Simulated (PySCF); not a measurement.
An unknown is described by computed data only.

Formula: CBCl2NO.

* Triplet: lowest triplet excitation (Tamm–Dancoff): 5.43 eV [TDA wB97X-D/def2-SVPD]
* Polarisability: 63.7 au [wB97X-D/def2-SVPD]
* NMR, other nuclei: isotropic shieldings of nuclei other than C and H, by class: 66 (1 B), 178 (1 N), 153 (1 O), 691 (2 Cl) ppm [GIAO B3LYP/pcSseg-1]
* UV, first state: lowest singlet excitation: 5.57 eV (223 nm, f = 0.000) [TDDFT wB97X-D/def2-SVPD]
* 13C NMR: chemical shifts (computed TMS as zero) by class: 124.5 (1 C) ppm [GIAO B3LYP/pcSseg-1]
* XPS: B1s 199.6, Cl2p3/2 206.8 (×2), C1s 295.9, N1s 406.6, O1s 540.2, Cl1s 2829.4 (×2) eV [ΔSCF SCAN, pcX-2 on the ionised atom, pcseg-1 elsewhere, spin-free X2C, 2p3/2 from a spin–orbit splitting computed afterwards within the 2p shell]
* Dipole: 0.20 D [wB97X-D/def2-SVPD]
* Rotational structure: rotational constants A, B, C: 3.159, 1.368, 0.955 GHz [PBE0-D3(BJ)/def2-SVP]
* UV, strongest line: among the 10 lowest singlet transitions: S8 at 8.47 eV (146 nm, f = 0.186) [TDDFT wB97X-D/def2-SVPD]

Electronic properties: PySCF, gas phase, density fitting. Levels stand in brackets. Geometry: PBE0-D3(BJ)/def2-SVP; no solvent, vibrations or thermal averaging. Each NMR value is the plain mean over a class of atoms that symmetry, rotation or inversion makes alike.

Problem. Propose a structure and show how it fits.

Solution. The one carbon: carbon bonded to N and O (124.5 ppm). The other shieldings belong to: 66 ppm, boron bonded to 2 Cl and N; 178 ppm, nitrogen bonded to B and C; 153 ppm, oxygen bonded to C; 691 ppm, chlorine bonded to B. The core levels belong to: B1s 199.6 eV, boron bonded to 2 Cl and N; Cl2p3/2 206.8 eV, chlorine bonded to B; C1s 295.9 eV, carbon bonded to N and O; N1s 406.6 eV, nitrogen bonded to B and C; O1s 540.2 eV, oxygen bonded to C; Cl1s 2829.4 eV, chlorine bonded to B. By its constants the optimised geometry is an asymmetric top. Structure: BCl2(NCO) (`O=C=NB(Cl)Cl`). The assignments are read from this structure; whether some other isomer fits the data as well wasn't checked.

Time and hardware: 4 timed runs behind this (inputs of 6 atoms) took 6.1 to 21 s of wall time each, on one thread (processor not recorded). Among them: B3LYP/pcSseg-1 NMR shielding, 6.1 s; TDDFT wB97X-D/def2-SVPD, 11 s; PBE0-D3(BJ)/def2-SVP geometry optimisation, 21 s. This isn't a like-for-like benchmark.
